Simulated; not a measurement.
Values are calculated unless marked as measured or tabulated.
Species: the indium ion In39+. Configuration: [Ne]. Code: a radial shooting solver on a logarithmic mesh with Libxc functionals. Model: non-relativistic Kohn-Sham, exchange-only PBE, spin-polarised, spherical densities, point nucleus; relativity is left out, which matters for an element this heavy.

Unscreened Slater integrals over Kohn-Sham orbitals (eV). They are taken over the spin-up orbitals.

F0(2p,2p): 221.06
F2(2p,2p): 105.88
F0(2p,2s): 199.90
G1(2p,2s): 111.90
F0(2p,1s): 298.80
G1(2p,1s): 56.853
F0(2s,2s): 186.76
F0(2s,1s): 261.25
G0(2s,1s): 25.651
F0(1s,1s): 823.23

The run behind this took 0.13 s (wall time) on one thread (processor not recorded).
